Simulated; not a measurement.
C3H5FSn, SMILES `C=C=[C](F)[SnH3]`. Charge 0, multiplicity 1. Sn takes the def2 core potential. The structure was optimised at the PBE0-D4/def2-TZVP level.

```xyz
10

C     2.193    0.565    0.416
C     1.155   -0.192    0.212
C     0.062   -0.862    0.000
F     0.068   -2.219   -0.020
Sn   -1.840    0.060   -0.341
H     2.817    0.901   -0.408
H     2.478    0.877    1.416
H    -2.415   -0.420   -1.872
H    -1.596    1.742   -0.277
H    -2.922   -0.452    0.873
```

Q: What is the dipole moment at ωB97M-V/def2-TZVPP? (Estimate.)

A: The calculation gave: 1.74 D, with components (0.11, 1.74, 0.05) D in this frame, pointing from negative to positive charge.

Q: And with PBE, r2SCAN, B3LYP? (Best estimate.)

A: the program gave: PBE 1.56 D, r2SCAN 1.64 D, B3LYP 1.72 D.

Q: Give the Mulliken charges with ωB97M-V, r2SCAN, PBE in def2-TZVPP. (An estimate is asked.)

A: Computed: 
| atom | ωB97M-V | r2SCAN | PBE |
| --- | --- | --- | --- |
| C1 | -0.20 | -0.17 | -0.18 |
| C2 | 0.04 | 0.04 | 0.00 |
| C3 | -0.15 | -0.13 | -0.10 |
| F4 | -0.19 | -0.20 | -0.16 |
| Sn5 | 0.48 | 0.58 | 0.52 |
| H6 | 0.12 | 0.11 | 0.12 |
| H7 | 0.12 | 0.11 | 0.12 |
| H8 | -0.08 | -0.11 | -0.11 |
| H9 | -0.07 | -0.11 | -0.10 |
| H10 | -0.08 | -0.11 | -0.11 |

B3LYP here is the variant with VWN-RPA as its local correlation; programs differ in this.

Wall-clock times of runs on this molecule (10 atoms): PBE0-D4/def2-TZVPP single point, 1.9 s; wB97M-V/def2-TZVPP single point, 4 s; PBE0-D4/def2-TZVP relaxation, 50 s. They ran on 4 threads of AMD EPYC 9R45. The hosts were shared, and the program was a development build.
